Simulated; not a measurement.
A set of 12 reactions (group exchange), with CCSD(T)/CBS values in kJ/mol:

```
                                                                                      reaction     ΔE
`[OH][Mo]([OH])([OH])([F])([F])[F]` + `C#CCCl` → `[OH][Mo]([OH])([F])([F])([F])[Cl]` + `C#CCO`   32.9
                                           `[SH][GaH2]` + `CCC(C)O` → `C[CH](O)[GaH2]` + `CCS`  157.9
                                                   `O[SiH2]CCl` + `C#C` → `C#C[SiH2]CCl` + H₂O   55.6
                             `N[B]([SiH3])[SbH2]` + `C[SiH3]` → `NB([SiH3])C[SiH3]` + `[SbH3]`    6.6
                            `[BH2][Zn][OH]` + `OC(F)S[SiH3]` → `[BH2][Zn][S][SiH3]` + `OC(O)F`  -76.3
                              `F[Si](F)(F)[Si](F)(F)F` + `CC` → `CC[Si](F)(F)F` + `F[SiH](F)F`  -45.1
                                           `NB(F)[TeH]` + `CC[SeH]` → `CC([SeH])[TeH]` + `NBF`   67.0
                                                         `BBC[SiH3]` + `CCl` → `BBCCCl` + SiH₄   47.5
     `F[CH2][InH][SiH3]` + `[CH2]1O[SiH2][AlH]1` → `[SiH3][SiH]1O[CH2][AlH]1` + `F[CH2][InH2]`   28.4
                               `NC[SiH]([SiH3])S` + `C/N=C/O` → `O[SiH]([SiH3])S` + `C/N=C\CN`  -81.1
                                         `O[Si](O)(F)[SiH3]` + CH₄ → `C[Si](O)(F)[SiH3]` + H₂O  115.5
                                 `[CH3][GaH][CH2]F` + `[SiH3]Cl` → `F[CH2][GaH][SiH2]Cl` + CH₄  -25.2
```

Isolated molecules relaxed with PBE0-D4/def2-TZVP; ΔE leaves out vibrations. CCSD(T)/CBS adds triple-zeta CCSD(T) − MP2 to the extrapolated MP2 energy (def2 sets, frozen cores). This one scheme is used for every species. Double bonds are as drawn, so ΔE can hold a change between cis and trans. DFT in def2-TZVPP. B3LYP here is the variant with VWN-RPA as its local correlation; programs differ in this. def2 core potentials past Kr. For Ga, In, Mo, Sb, Se, Te outer-core shells are correlated without core-valence functions, which leaves a few kJ/mol of doubt a bond. Scalar relativity is left out up to krypton. Each species was taken in one conformer, which may not be the lowest. Close contacts that the SMILES don't draw, and that count in the energies: Ga···O 2.32 Å in `C[CH](O)[GaH2]`.

Question: Give the mean, mean absolute and largest difference (level minus CCSD(T)/CBS, kJ/mol) for: PBE0-D4, B3LYP-D4, ωB97X-V, PBE, PBE0, HF/def2-TZVPP, MP2/def2-TZVPP, CCSD/def2-TZVPP, CCSD(T)/def2-TZVPP, HF/def2-QZVPP, SCS-MP2/def2-QZVPP, HF/CBS(def2), MP2/CBS(def2), CCSD/CBS(def2). (Estimate.)

Answer: The calculation gave: 
```
             level  mean  mean absolute  largest
           PBE0-D4  -0.3            7.6     18.0
          B3LYP-D4   0.7            5.6     11.3
           ωB97X-V   1.2            4.6      9.8
               PBE   1.0            8.7     21.8
              PBE0   0.7            6.8     16.0
     HF/def2-TZVPP   2.4           11.9    -33.8
    MP2/def2-TZVPP   0.3            3.0     -6.2
   CCSD/def2-TZVPP   0.6            3.5     -6.9
CCSD(T)/def2-TZVPP  -0.1            2.2     -5.7
     HF/def2-QZVPP   2.5           11.7    -30.6
SCS-MP2/def2-QZVPP   0.7            2.7      5.6
      HF/CBS(def2)   2.5           11.7    -30.2
     MP2/CBS(def2)   0.4            3.3     -5.4
    CCSD/CBS(def2)   0.7            2.2      4.4
```

The largest T1 diagnostic in the set is 0.025, for `[OH][Mo]([OH])([F])([F])([F])[Cl]` (customary mark 0.02).

CCSD(T)/CBS is a level of theory with its own doubt, and the functionals carry their triple-zeta basis error, so these figures describe this set and don't rank the functionals.

Wall-clock times of runs on species here (3 to 15 atoms): PBE0-D4/def2-TZVPP single point (46 runs), 0.2 to 11 s each on 2 to 4 threads, plus one NVIDIA H100 GPU for 3 of the runs; B3LYP-D4/def2-TZVPP single point (46 runs), 0.25 to 15 s each on 2 to 4 threads, plus one NVIDIA H100 GPU for 3 of the runs; CCSD(T)/def2-QZVPP single point (10 runs), 1.4 s to 4.8 min each on 2 threads, plus one NVIDIA H100 GPU for one of the runs; MP2/def2-QZVPP single point (33 runs), 3.6 to 46 s each on 2 to 4 threads, plus one NVIDIA H100 GPU for 5 of the runs; CCSD(T)/def2-TZVPP single point (44 runs), 0.3 s to 9.7 min each on 2 to 4 threads, plus one NVIDIA H100 GPU for 5 of the runs; PBE0-D4/def2-TZVP vibrational analysis (36 runs), 0.8 s to 4.7 min each on 2 to 4 threads, plus one NVIDIA H100 GPU for 2 of the runs. They ran on various AMD EPYC, Arm Neoverse and Intel Xeon processors (where recorded). Some hosts and some GPUs were shared, and the program was a development build.
